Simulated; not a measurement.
Program: an electronic-structure code. Geometries: PBE0-D4/def2-TZVP. ΔE: electronic, gas phase. CCSD(T)/CBS is the MP2 limit (def2-TZVPP, def2-QZVPP) plus CCSD(T) − MP2 in def2-TZVPP, frozen cores. This one scheme is used for every species. DFT in def2-TZVPP. B3LYP here is the variant with VWN-RPA as its local correlation; programs differ in this. HSE06 is defined as in plane-wave codes. Open shells (•) are unrestricted, without spin–orbit coupling. One conformer a species, not always the lowest.

Reaction (homolysis of the B–O bond): `COB(F)F` → `F[B]F`• + `C[O]`•

```
             level  ΔE (kJ/mol)
           PBE0-D4        575.1
          B3LYP-D4        573.2
          HSE06-D4        575.3
          PBE-QIDH        595.1
RPA@PBE/def2-TZVPP        568.6
  CCSD(T)/def2-SVP        600.4
     HF/def2-QZVPP        464.5
SCS-MP2/def2-QZVPP        623.4
```

**Question.** What does CCSD(T)/CBS give? (An estimate is asked.)

**Answer.** The program gave: +606.9 kJ/mol. The listed levels differ from it by -31.8, -33.7, -31.6, -11.8, -38.3, -6.5, -142.4, 16.5 kJ/mol.

Largest T1 diagnostic among the species: 0.019.

From BLYP to BHLYP (50 % exact exchange), in def2-TZVPP and without D4, ΔE moves by +19.9 kJ/mol. In def2-TZVPP, CCSD(T) changes the Hartree–Fock value by +130.3 kJ/mol (the triples alone add +7.6 kJ/mol) and MP2 changes it by +160.3 kJ/mol; breaking electron pairs costs correlation energy, which Hartree–Fock lacks.

CCSD(T)/CBS has its own doubt, a few kJ/mol and more with outer-core shells, so smaller differences from it don't rank the levels.

Wall-clock times of runs on species here (3 to 8 atoms): CCSD(T)/def2-SVP single point (3 runs), 1.2 to 4.2 s each; HSE06-D4/def2-TZVPP single point (3 runs), 1.2 to 3.2 s each; B3LYP-D4/def2-TZVPP single point (3 runs), 1.4 to 3.4 s each; MP2/def2-QZVPP single point (2 runs), 8 to 25 s each; PBE0-D4/def2-TZVP vibrational analysis (3 runs), 7 s to 1.9 min each; PBE0-D4/def2-TZVP relaxation (3 runs), 7.5 to 45 s each. They ran on 2 threads (processor not recorded). The program was a development build.
